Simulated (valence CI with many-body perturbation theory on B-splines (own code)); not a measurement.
# Fl CI: electric-dipole lines

Method: relativistic CI+MBPT: four valence electrons over a frozen Dirac-Fock core [Ne], a basis of 11 s, 11 p, 9 d, 7 f, 5 g, 2 h, 1 i functions for each j, with the one-electron correlation potential Σ1 (screened to all orders), the two-electron term Σ2, the three-electron term Σ3, Breit, model QED; selected single and double excitations, second order for the rest (own B-spline code, finite nucleus).

No measured spectrum was set against this ion. As an estimate, large intervals hold to a few tenths of a per cent, small ones and those within an open d or f shell to about a per cent. The start configuration was taken from a lighter ion of the sequence.

Lines 151 to 200 of 262 in falling wavelength, among levels below 8260.5 eV, chosen from the strongest by gf and those to the six lowest levels. Wavelengths and rates use the calculated energies. Electric multipoles are in the length gauge, E1 and E2 with the static RPA response of the core. Weak lines are less certain than strong ones. Lines between different terms over intervals too small for the method are left out, as are lines whose strength nearly cancels. The highest levels of a list are the least certain.

Levels are named by their leading jj configuration (3d3/2^4 stands for four electrons in 3d with j = 3/2), which in mixed levels can hold well under half, so a name can repeat and another be missing. Letters in brackets count levels of one name in rising energy.

```
λ vac (nm)                           Upper                   Lower   A (s⁻¹)  log gf  Branch %
    0.3339  (3s 3p1/2 3p3/2 3d5/2) J=2 [d]  (3s^2 3p1/2 3d5/2) J=3  1.71e+14    0.15      76.6
    0.3337  (3s 3p1/2 3p3/2 3d3/2) J=1 [b]  (3s 3p1/2^2 3p3/2) J=1  9.46e+12   -1.32       4.1
    0.3334  (3s 3p1/2 3p3/2 3d5/2) J=2 [d]  (3s^2 3p1/2 3d5/2) J=2  4.62e+13   -0.41      20.7
    0.3333  (3s 3p1/2 3p3/2 3d3/2) J=2 [c]  (3s^2 3p1/2 3d3/2) J=2  4.71e+13   -0.41      14.8
    0.3332  (3s 3p1/2 3p3/2 3d3/2) J=1 [c]  (3s 3p1/2^2 3p3/2) J=1  3.87e+11   -2.71       0.2
    0.3331      (3s 3p1/2 3p3/2^2) J=1 [b]  (3s^2 3p1/2 3p3/2) J=1  5.13e+13   -0.59      19.3
    0.3329  (3s 3p1/2 3p3/2 3d3/2) J=2 [b]  (3s 3p1/2^2 3p3/2) J=2  1.72e+13   -0.84      19.0
    0.3324  (3s 3p1/2 3p3/2 3d3/2) J=2 [c]  (3s 3p1/2^2 3p3/2) J=1  9.10e+12   -1.12       2.9
    0.3322              (3s^2 3d3/2^2) J=2  (3s^2 3p1/2 3d3/2) J=1  4.50e+14    0.57      72.3
    0.3313  (3s 3p1/2 3p3/2 3d3/2) J=3 [b]  (3s 3p1/2^2 3p3/2) J=2  9.88e+13    0.06      46.5
    0.3308          (3s^2 3p3/2 3d3/2) J=3  (3s^2 3p1/2 3p3/2) J=2  1.77e+14    0.31      99.9
    0.3304  (3s 3p1/2 3p3/2 3d3/2) J=1 [b]  (3s 3p1/2^2 3p3/2) J=2  8.54e+13   -0.38      36.7
    0.3301  (3s 3p1/2 3p3/2 3d3/2) J=3 [c]  (3s 3p1/2^2 3p3/2) J=2  9.07e+13    0.02      43.7
    0.3300  (3s 3p1/2 3p3/2 3d3/2) J=2 [d]  (3s^2 3p1/2 3d3/2) J=2  1.12e+14   -0.04      26.6
    0.3299  (3s 3p1/2 3p3/2 3d3/2) J=1 [c]  (3s 3p1/2^2 3p3/2) J=2  1.04e+14   -0.29      49.4
    0.3298          (3s^2 3d3/2 3d5/2) J=3  (3s^2 3p1/2 3d5/2) J=3  2.30e+14    0.42      65.1
    0.3297      (3s 3p1/2 3d3/2^2) J=1 [a]  (3s 3p1/2^2 3d3/2) J=2  1.40e+14   -0.16      57.2
    0.3293  (3s 3p1/2 3p3/2 3d3/2) J=1 [d]  (3s^2 3p1/2 3d3/2) J=2  2.26e+12   -1.96       0.5
    0.3293          (3s^2 3d3/2 3d5/2) J=3  (3s^2 3p1/2 3d5/2) J=2  1.19e+14    0.13      33.7
    0.3291  (3s 3p1/2 3p3/2 3d3/2) J=2 [d]  (3s 3p1/2^2 3p3/2) J=1  1.10e+14   -0.05      26.1
    0.3291  (3s 3p1/2 3p3/2 3d3/2) J=2 [c]  (3s 3p1/2^2 3p3/2) J=2  2.40e+14    0.29      75.5
    0.3289          (3s^2 3p3/2 3d3/2) J=1  (3s^2 3p1/2 3p3/2) J=2  2.36e+13   -0.94       6.4
    0.3287          (3s^2 3p3/2 3d3/2) J=2  (3s^2 3p1/2 3p3/2) J=2  3.32e+14    0.43      74.1
    0.3287          (3s^2 3d3/2 3d5/2) J=4  (3s^2 3p1/2 3d5/2) J=3  2.94e+14    0.63      98.8
    0.3285          (3s^2 3d3/2 3d5/2) J=2  (3s^2 3p1/2 3d5/2) J=3  8.20e+13   -0.18      23.3
    0.3285      (3s 3p1/2 3d3/2^2) J=1 [b]  (3s 3p1/2^2 3d3/2) J=2  4.17e+13   -0.69      12.5
    0.3284      (3s 3p1/2 3d3/2^2) J=1 [a]  (3s 3p1/2^2 3d3/2) J=1  1.04e+14   -0.30      42.7
    0.3284  (3s 3p1/2 3p3/2 3d3/2) J=1 [d]  (3s 3p1/2^2 3p3/2) J=1  3.95e+14    0.28      90.4
    0.3284          (3s 3p1/2 3d3/2^2) J=0  (3s 3p1/2^2 3d3/2) J=1  3.13e+14   -0.30      99.9
    0.3282          (3s^2 3d3/2^2) J=0 [b]  (3s^2 3p1/2 3d3/2) J=1  6.73e+14    0.04      99.7
    0.3280          (3s^2 3d3/2 3d5/2) J=2  (3s^2 3p1/2 3d5/2) J=2  2.65e+14    0.33      75.4
    0.3278      (3s 3p1/2 3d3/2^2) J=2 [b]  (3s 3p1/2^2 3d3/2) J=2  3.54e+14    0.46      82.7
    0.3278          (3s^2 3d3/2^2) J=0 [a]  (3s 3p1/2^2 3p3/2) J=1  2.81e+14   -0.34      79.8
    0.3278          (3s^2 3p3/2 3d3/2) J=1  (3s^2 3p1/2 3p3/2) J=1  3.47e+14    0.22      93.6
    0.3277          (3s^2 3p3/2 3d3/2) J=0  (3s^2 3p1/2 3p3/2) J=1  2.86e+14   -0.34      99.9
    0.3276          (3s^2 3p3/2 3d3/2) J=2  (3s^2 3p1/2 3p3/2) J=1  1.16e+14   -0.03      25.8
    0.3275          (3s^2 3p1/2 3d3/2) J=1      (3s^2 3p1/2^2) J=0  4.09e+14    0.30     100.0
    0.3273          (3s^2 3d3/2 3d5/2) J=1  (3s^2 3p1/2 3d5/2) J=2  3.29e+14    0.20      98.7
    0.3272      (3s 3p1/2 3d3/2^2) J=1 [b]  (3s 3p1/2^2 3d3/2) J=1  2.92e+14    0.15      87.4
    0.3266      (3s 3p1/2 3d3/2^2) J=2 [b]  (3s 3p1/2^2 3d3/2) J=1  7.37e+13   -0.23      17.2
    0.3259  (3s 3p1/2 3p3/2 3d3/2) J=2 [d]  (3s 3p1/2^2 3p3/2) J=2  1.07e+14   -0.07      25.4
    0.3252  (3s 3p1/2 3p3/2 3d3/2) J=1 [d]  (3s 3p1/2^2 3p3/2) J=2  2.92e+12   -1.86       0.7
    0.3238              (3s^2 3d3/2^2) J=2  (3s^2 3p1/2 3d3/2) J=2  1.68e+14    0.12      26.9
    0.3229              (3s^2 3d3/2^2) J=2  (3s 3p1/2^2 3p3/2) J=1  1.97e+10   -3.81       0.0
    0.3198              (3s^2 3d3/2^2) J=2  (3s 3p1/2^2 3p3/2) J=2  4.54e+12   -1.46       0.7
    0.3192          (3s^2 3d3/2^2) J=0 [b]  (3s 3p1/2^2 3p3/2) J=1  1.72e+12   -2.58       0.3
    0.2926  (3s 3p1/2 3p3/2 3d5/2) J=2 [a]  (3s^2 3p1/2 3d3/2) J=2  1.34e+10   -4.07       0.1
    0.2919  (3s 3p1/2 3p3/2 3d5/2) J=2 [a]  (3s 3p1/2^2 3p3/2) J=1  1.31e+11   -3.08       0.5
    0.2915  (3s 3p1/2 3p3/2 3d5/2) J=3 [a]  (3s^2 3p1/2 3d3/2) J=2  8.33e+09   -4.13       0.1
    0.2903  (3s 3p1/2 3p3/2 3d5/2) J=3 [b]  (3s^2 3p1/2 3d3/2) J=2  1.01e+09   -5.05       0.0
```

(1) How does gf follow from A for the line at 0.3297 nm?

Results:

(1) gf = 1.4992 × (2J+1)_upper × A / σ², with σ = 30331626 cm⁻¹ and 2J+1 = 3: gf = 0.684.

Cost: the run behind this took 3.3 min on one thread of Arm Neoverse V2. The host was shared with other jobs.
